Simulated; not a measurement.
Question: These are the eigenvalues of the occupied orbitals of an atom or ion with whole-number occupations (hartree). Method: Dirac Kohn-Sham, PBE, spin-unpolarised, spherical densities, finite nucleus; Fermi nuclear charge, rms radius of each element as measured or else 0.836 A^(1/3) + 0.57 fm; computed with a radial shooting solver on a logarithmic mesh with Libxc functionals.

orbital  eigenvalue
1s1/2     -6072.271
2s1/2     -1205.048
2p1/2     -1170.833
2p3/2     -877.9247
3s1/2     -320.7636
3p1/2     -304.3935
3p3/2     -234.4731
3d3/2     -208.8143
3d5/2     -196.0681
4s1/2     -91.62475
4p1/2     -83.79172
4p3/2     -64.31629
4d3/2     -52.05338
4d5/2     -48.73295
4f5/2     -32.59299
4f7/2     -31.63974
5s1/2     -25.47114
5p1/2     -22.09275
5p3/2     -16.75747
5d3/2     -11.81154
5d5/2     -11.02791
6s1/2      -7.32600
6p1/2      -6.16397
5f5/2      -5.33123
5f7/2      -5.18211
6p3/2      -5.05608

Which element is it, and in what charge state? The configuration may be excited. Open shells, if any, are shared by 2j + 1.

Answer: Z = 106, seaborgium, charge +8: Sg8+ in [Rn] 5f12. The list shows which subshells hold electrons but not how many an open one holds; the 1s level, -6072.3 hartree, gives Z - s = 110.2 by -(Z - s)^2/2, which with screening and relativity narrows Z to a few neighbours, and the depths of the outer levels then fix element, charge and occupations together.

Time and hardware: the calculation behind this took 0.26 s on one thread (processor not recorded).
